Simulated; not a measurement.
All-electron atom: the hassium ion Hs3+ in [Rn] 5f14 6d5 (not the ground configuration).

All-electron calculation, scalar-relativistic Kohn-Sham, exchange-only PBE, spin-unpolarised, spherical densities, point nucleus. Program: a radial shooting solver on a logarithmic mesh with Libxc functionals.

Energy parts (Ry):
part                    energy
total              -85231.8494
kinetic            110941.2167
electron-nucleus  -225358.3657
Hartree             30444.9527
exchange            -1259.6532

Orbitals (lengths in bohr, moments of r in powers of bohr; r(max) is where P^2 peaks; r(90%) holds 90 % of the orbital's charge):
orbital	occ.	eigenvalue (Ry)	r(90%)	r(max)	<r^4>
1s	2	-12876.40	0.0198	0.005744	7.694e-08
2s	2	-2576.802	0.0693	0.03662	9.620e-06
2p	6	-1973.566	0.0717	0.03347	0.00001108
3s	2	-684.2953	0.169	0.1055	0.0003417
3p	6	-522.7545	0.185	0.1133	0.0004875
3d	10	-419.4036	0.175	0.09360	0.0003892
4s	2	-192.4573	0.349	0.2340	0.006449
4p	6	-140.2357	0.392	0.2598	0.01019
4d	10	-100.8688	0.413	0.2624	0.01241
4f	14	-63.19342	0.408	0.2220	0.01163
5s	2	-49.29173	0.683	0.4692	0.09675
5p	6	-32.16157	0.793	0.5347	0.1748
5d	10	-18.11181	0.919	0.5904	0.3119
5f	14	-5.23116	1.22	0.6696	0.9999
6s	2	-9.84206	1.44	0.9494	1.902
6p	6	-5.52606	1.84	1.159	4.992
6d	5	-2.31132	2.75	1.548	24.48
7s	0	-2.33626	3.45	2.190	60.95
7p	0	-1.53865	4.53	2.917	182.1

The highest occupied level is 6d at -31.447 eV. The configuration is held as typed, so some empty levels lie below it. Summed over all electrons, <r^2> = 53.72 bohr^2, which gives a Langevin (diamagnetic) susceptibility term of -42.5 x 10^-6 cm^3/mol.

The run behind this took 0.24 s of wall time on one thread (processor not recorded).
